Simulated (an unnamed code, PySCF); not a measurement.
Molecule: GaCl₂, charge 0, multiplicity 2. SMILES: [Cl][Ga][Cl]
Geometry: optimised at B3LYP-D3(BJ)/def2-TZVP (unnamed code).

Property: vertical electron affinity (to the singlet state of charge -1; a negative value means that the extra electron is unbound and the number depends on the basis; each state is the SCF solution reached for its spin; for the singlet the Hartree-Fock reference is unstable and T1 is 0.012), in eV. Correlated levels leave the core frozen unless marked. Open shells are spin-unrestricted. No spin-orbit coupling. The frozen core is the preceding noble-gas configuration, with the filled d and f shells of earlier blocks. Non-relativistic. Anions need diffuse functions: def2-D sets add few. 

| level | program | vertical electron affinity (eV) |
|---|---|---|
| SVWN5/def2-TZVPD | unnamed code | ___ |
| PBE/def2-TZVPD | unnamed code | 2.39 |
| r2SCAN/def2-TZVPD | unnamed code | ___ |
| BHLYP/def2-TZVPD | unnamed code | 2.34 |
| M06-2X/def2-TZVPD | PySCF | 2.26 |
| CAM-B3LYP/def2-TZVPD | unnamed code | 2.52 |
| wB97M-V/def2-TZVPD | unnamed code | 2.46 |
| wB97X-V/def2-TZVPD | unnamed code | 2.42 |
| B2PLYP/def2-TZVPD | unnamed code | ___ |
| SCS-MP2/def2-SVPD | unnamed code | 2.13 |
| SCS-MP2/def2-TZVPPD | unnamed code | 2.19 |

Q: Complete the blanks.

A: 
- SVWN5/def2-TZVPD, vertical electron affinity (eV): 2.65
- r2SCAN/def2-TZVPD, vertical electron affinity (eV): 2.32
- B2PLYP/def2-TZVPD, vertical electron affinity (eV): 2.35
